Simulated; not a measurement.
Geometry optimisation, RKS r2SCAN-D4/def2-SVP.

input.yaml

```yaml
crystal:
  periodic: [false, false, false]
  atoms:
    - { symbol: B, position_ang: [-0.027787, 0.546467, -0.456109] }
    - { symbol: "N", position_ang: [0.012901, -0.00061, 2.223556] }
    - { symbol: H, position_ang: [-0.76788, -0.506739, 2.640908] }
    - { symbol: H, position_ang: [0.820231, -0.124084, 2.833295] }
    - { symbol: C, position_ang: [1.390323, 0.094904, -0.897074] }
    - { symbol: H, position_ang: [1.54966, -0.981051, -0.727344] }
    - { symbol: H, position_ang: [1.454504, 0.252522, -1.991876] }
    - { symbol: H, position_ang: [2.205305, 0.673031, -0.438295] }
    - { symbol: H, position_ang: [-1.03489, -0.09853, -0.597438] }
    - { symbol: Cl, position_ang: [-0.313309, 2.29927, 0.009649] }
    - { symbol: H, position_ang: [-0.234957, 1.007019, 2.236027] }
basis:
  gaussian: { orbitals: def2-SVP }
hamiltonian:
  xc: r2scan
  dispersion: d4
relax:
  f_tol: 0.03
  max_steps: 50
output:
  orbitals: {}
```

Run as:

```bash
$ dft run input.yaml --threads 4 --pin off --max-ram 5120MiB --backend cpu --events-out ev --progress --plain --runs-dir out
```

**Question.** Where does it end, and by what steps?

**Answer.** The forces met the threshold. After 14 steps the energy has fallen by 0.972 eV; H3 moved furthest, 1.13 Å. Joined: B1–N2 (2.74 → 1.64 Å).

```json
{"step": "0", "energy less start (eV)": "0.0000", "largest force component (eV/Å)": "0.732", "accepted": "yes"}
{"step": "1", "energy less start (eV)": "-0.1561", "largest force component (eV/Å)": "0.793", "accepted": "yes"}
{"step": "2", "energy less start (eV)": "-0.3467", "largest force component (eV/Å)": "1.570", "accepted": "yes"}
{"step": "3", "energy less start (eV)": "-0.6881", "largest force component (eV/Å)": "1.072", "accepted": "yes"}
{"step": "4", "energy less start (eV)": "-0.7291", "largest force component (eV/Å)": "2.446", "accepted": "yes"}
{"step": "5", "energy less start (eV)": "-0.8739", "largest force component (eV/Å)": "0.337", "accepted": "yes"}
{"step": "6", "energy less start (eV)": "-0.8910", "largest force component (eV/Å)": "0.181", "accepted": "yes"}
{"step": "7", "energy less start (eV)": "-0.9028", "largest force component (eV/Å)": "0.384", "accepted": "yes"}
{"step": "8", "energy less start (eV)": "-0.9268", "largest force component (eV/Å)": "0.154", "accepted": "yes"}
{"step": "9", "energy less start (eV)": "-0.9588", "largest force component (eV/Å)": "0.112", "accepted": "yes"}
{"step": "10", "energy less start (eV)": "-0.8771", "largest force component (eV/Å)": "0.826", "accepted": "no"}
{"step": "11", "energy less start (eV)": "-0.9689", "largest force component (eV/Å)": "0.035", "accepted": "yes"}
{"step": "12", "energy less start (eV)": "-0.9714", "largest force component (eV/Å)": "0.090", "accepted": "yes"}
{"step": "13", "energy less start (eV)": "-0.9722", "largest force component (eV/Å)": "0.037", "accepted": "yes"}
{"step": "14", "energy less start (eV)": "-0.9724", "largest force component (eV/Å)": "0.005", "accepted": "yes"}
```

```xyz
11
Properties=species:S:1:pos:R:3
B -0.040 0.553 0.095
N 0.039 0.224 1.703
H 0.034 -0.782 1.888
H 0.895 0.624 2.101
C 1.271 -0.046 -0.595
H 1.332 -1.147 -0.512
H 1.267 0.185 -1.672
H 2.207 0.379 -0.187
H -1.108 0.086 -0.267
Cl -0.090 2.434 0.091
H -0.753 0.652 2.190
```

The run took 27 s on 4 threads of Arm Neoverse V1, with other jobs on the host, peak memory 0.17 GiB.
